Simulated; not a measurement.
Results of a calculation; reference values are marked as such.
Polarisability of the nobelium ion No2+, [Rn] 5f14, at imaginary frequency. Code: a radial shooting solver on a logarithmic mesh with Libxc functionals. Model: scalar-relativistic Kohn-Sham, LDA (Slater exchange, Perdew-Wang correlation), spin-polarised, spherical densities, finite nucleus; Fermi nuclear charge, rms radius 5.9 fm (estimated from 0.836 A^(1/3) + 0.57 fm). Response by self-consistent Sternheimer equations with the Hartree and adiabatic LDA kernel, the relativistic mass of each level held fixed and spin-orbit coupling left out.

w (hartree)  alpha1(iw) (bohr^3)  alpha2(iw) (bohr^5)
0.00266                    8.689                21.77
0.0143                     8.685                21.77
0.0360                     8.660                21.73
0.0697                     8.581                21.62
0.118                      8.395                21.35
0.186                      8.043                20.81
0.280                      7.495                19.85
0.413                      6.771                18.38
0.605                      5.899                16.35
0.892                      4.859                13.71
1.35                       3.655                10.48
2.12                       2.406                6.925
3.59                       1.312                3.658
6.94                      0.5269                1.371
17.5                      0.1199               0.2776

Static values: alpha1 = 8.690 bohr^3 (1.288 angstrom^3; uncoupled 21.05), alpha2 = 21.77 bohr^5, alpha3 = 250.8 bohr^7. C6 = 61.91, C8 = 842.0, triple-dipole C9 = 349.1 atomic units. One-pole (London) frequency 4 C6 / (3 alpha1^2) = 1.093 hartree, against 0.780 for minus the highest occupied eigenvalue.

The run behind this took 1.8 s on one thread (processor not recorded).
